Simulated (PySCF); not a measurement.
Si(Cl)(Br)2(OH) (Br2ClHOSi), SMILES O[Si](Cl)(Br)Br. Atoms are numbered in the order given.

```xyz
6

O     -1.6273    -0.7046    -1.1161
Si    -0.4514    -0.3240    -0.0414
Cl    -0.6851    -1.3714     1.7039
Br     1.4524    -0.8568    -0.9801
Br    -0.4948     1.8271     0.4494
H     -2.5337    -0.4742    -0.8838
```
Charge 0, spin multiplicity 1.

The structure is a stationary point at PBE0-D3(BJ)/def2-SVP. This is a generated structure with no PubChem entry under its InChIKey; it may be hypothetical. One conformer was computed; it need not be the lowest.

Level of theory: B3LYP/def2-TZVP in PySCF.

ESP charges are fitted to the potential on shells at 1.4 to 2.0 van der Waals radii. Atomic charges (e):

```csv
atom,ESP fit,meta-Löwdin,Löwdin
O1,-0.44,-0.73,-0.09
Si2,0.03,1.09,-0.84
Cl3,-0.03,-0.27,0.26
Br4,0.04,-0.21,0.26
Br5,-0.03,-0.24,0.22
H6,0.43,0.37,0.19
```

Computed Mayer and Wiberg (Löwdin basis) orders of the bonds:
```csv
bond,Mayer,Wiberg
O1–Si2,1.25,1.72
Si2–Cl3,1.19,1.84
Si2–Br4,1.21,1.82
Si2–Br5,1.17,1.78
O1–H6,0.87,1.00
```
